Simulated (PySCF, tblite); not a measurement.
Isomers of C5H6ClO2 (doublet state), one GFN2-xTB conformer each. Single-point energies are computed at B3LYP/pcH-1 (PySCF, gas phase, no added dispersion term), electronic only. GFN2-xTB treats the open shell by occupation alone, and not every SCF solution was tested for stability.

```
                   SMILES  GFN2-xTB relative energy (kcal/mol)
         C=C(Cl)[C]1COCO1                                 13.0
    C[C@H]1[CH]OC(O)=C1Cl                                 14.7
[H]/[C]=C(\Cl)[C@H]1COCO1                                 45.7
         C[C]1COC(O)=C1Cl                                  0.0
```

Conformers: `[CH2:1]=[C:2]([Cl:3])[C:4]1[CH2:5][O:6][CH2:7][O:8]1` (doublet state) with C1–C2–C4–C5 180°, C2–C4–C5–O6 -169°, C4–C5–O6–C7 -24°, C5–O6–C7–O8 28°, O6–C7–O8–C4 -21°; `[CH3:1][C@H:2]1[CH:3][O:4][C:5]([OH:6])=[C:7]1[Cl:8]` (doublet state) with O4–C5–O6–H 180°; `[H]/[C:1]=[C:2](\[Cl:3])[C@H:4]1[CH2:5][O:6][CH2:7][O:8]1` (doublet state) with C1–C2–C4–C5 -69°, C2–C4–C5–O6 92°, C4–C5–O6–C7 -2°, C5–O6–C7–O8 28°, O6–C7–O8–C4 -44°; `[CH3:1][C:2]1[CH2:3][O:4][C:5]([OH:6])=[C:7]1[Cl:8]` (doublet state) with O4–C5–O6–H 1°.

What does B3LYP/pcH-1 give for the same structures?

```json
{"SMILES": "C[C]1COC(O)=C1Cl", "B3LYP/pcH-1 E (Eh)": "-804.74711", "B3LYP/pcH-1 (kcal/mol)": "0.0", "GFN2-xTB (kcal/mol)": "0.0", "point group": "Cs"}
{"SMILES": "C=C(Cl)[C]1COCO1", "B3LYP/pcH-1 E (Eh)": "-804.73110", "B3LYP/pcH-1 (kcal/mol)": "10.0", "GFN2-xTB (kcal/mol)": "13.0", "point group": "C1"}
{"SMILES": "C[C@H]1[CH]OC(O)=C1Cl", "B3LYP/pcH-1 E (Eh)": "-804.72607", "B3LYP/pcH-1 (kcal/mol)": "13.2", "GFN2-xTB (kcal/mol)": "14.7", "point group": "C1"}
{"SMILES": "[H]/[C]=C(\\Cl)[C@H]1COCO1", "B3LYP/pcH-1 E (Eh)": "-804.66671", "B3LYP/pcH-1 (kcal/mol)": "50.5", "GFN2-xTB (kcal/mol)": "45.7", "point group": "C1"}
```

Both levels put the same isomer lowest; measured from each level's own lowest isomer, the values differ by up to 4.8 kcal/mol ([H]/[C]=C(\Cl)[C@H]1COCO1: 45.7 against 50.5). As drawn, the lowest has an O–H bond, which the highest lacks. Neighbours under 5.0 kcal/mol apart (C=C(Cl)[C]1COCO1 and C[C@H]1[CH]OC(O)=C1Cl) can change places with a better method, another conformer or zero-point energy.

What happens when harmonic zero-point energies from GFN2-xTB frequencies are added?

```json
{"SMILES": "C[C]1COC(O)=C1Cl", "ZPE (kcal/mol)": "62.1", "electronic (kcal/mol)": "0.0", "with ZPE (kcal/mol)": "0.0"}
{"SMILES": "C=C(Cl)[C]1COCO1", "ZPE (kcal/mol)": "62.0", "electronic (kcal/mol)": "10.0", "with ZPE (kcal/mol)": "10.0"}
{"SMILES": "C[C@H]1[CH]OC(O)=C1Cl", "ZPE (kcal/mol)": "62.2", "electronic (kcal/mol)": "13.2", "with ZPE (kcal/mol)": "13.3"}
{"SMILES": "[H]/[C]=C(\\Cl)[C@H]1COCO1", "ZPE (kcal/mol)": "61.4", "electronic (kcal/mol)": "50.5", "with ZPE (kcal/mol)": "49.8"}
```

The zero-point energies span 0.8 kcal/mol. The order is unchanged.

Wall time of the runs with 14 atoms in the input: PySCF (4 runs), 77 s to 2.3 min each. They ran on one thread of various Arm Neoverse processors. The hosts were shared with other jobs, which can slow a run.
